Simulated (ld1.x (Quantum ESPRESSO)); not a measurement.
## Pseudopotential generation for polonium: TM semilocal, PBE, scalar-relativistic.

polonium, norm-conserving Troullier–Martins (semilocal form), made with ld1.x (Quantum ESPRESSO) 7.5 (PBE, scalar-relativistic). Core [Xe] 4f14, reference 5d10 6s2 6p4. Waves: 6p (bound): rc 2.25 bohr; 5d (bound): rc 0.45 bohr; 6s (bound): rc 1.50 bohr. Local part: the s channel. Core correction: a·sin(br)/r model core inside 0.45 bohr.

All-electron outer shells of the reference configuration (PBE, scalar-relativistic, ld1.x):

| shell | level (eV) | outermost node (bohr) | outermost maximum (bohr) |
| --- | --- | --- | --- |
| 5s | -171.91 | 0.43 | 0.76 |
| 5p | -106.19 | 0.47 | 0.83 |
| 5d | -33.23 | 0.50 | 0.99 |
| 6s | -16.91 | 0.96 | 1.79 |
| 6p | -5.62 | 1.11 | 2.30 |

Task: Does the generator finish with these settings?

Result: No. ld1.x (Quantum ESPRESSO) 7.5 stopped with "run_pseudo: Errors in PS-KS equation": the pseudo-atom solver did not find the valence states with the expected number of nodes, which is the usual sign of a ghost state. The 5d radius of 0.45 bohr lies inside the outermost node of the all-electron wave at 0.50 bohr. Before that it printed "Warning: n=3, l=2 expected 0 nodes, found 1".

Cost: the run behind this lasted 0.86 s of wall time on one thread (processor not recorded).
